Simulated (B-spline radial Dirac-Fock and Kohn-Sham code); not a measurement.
**Fm: L3-M45M45 lines in intermediate coupling**

System: neutral fermium in the configuration [Rn] 5f12 7s2.

The computed values come from a radial atomic solver: Dirac-Fock (average of configuration) total-energy differences with a finite nucleus, the Breit interaction including its frequency dependence, and self-energy and vacuum-polarisation corrections. The two-hole levels come from diagonalising the Coulomb interaction among the jj configurations; intensities are independent-particle Coulomb rates. Kinetic energies are from the vacuum level. Correlation and solid-state effects are left out. Open outer shells are spectators and are not coupled to the holes.

```csv
kinetic energy (eV),J,leading jj holes (weight),leading LS term (weight),intensity (%)
11214.2,0,M4M4 (1.00),³P0 (0.56),0.5
11247.8,2,M4M4 (1.00),³F2 (0.65),2.7
11496.6,4,M4M5 (1.00),¹G4 (0.83),47.2
11497.7,1,M4M5 (1.00),³P1 (1.00),0.4
11504.1,2,M4M5 (1.00),³P2 (0.51),6.1
11517.9,3,M4M5 (1.00),³F3 (1.00),8.1
11735.0,0,M5M5 (1.00),¹S0 (0.56),1.4
11763.9,2,M5M5 (1.00),¹D2 (0.48),7.7
11775.9,4,M5M5 (1.00),³F4 (0.83),25.9
```

The strongest line, by its leading LS label ¹G4, lies at 11496.6 eV. The mean weight of the leading component is 1.00 in jj and 0.71 in LS coupling, so jj labels describe these levels better.
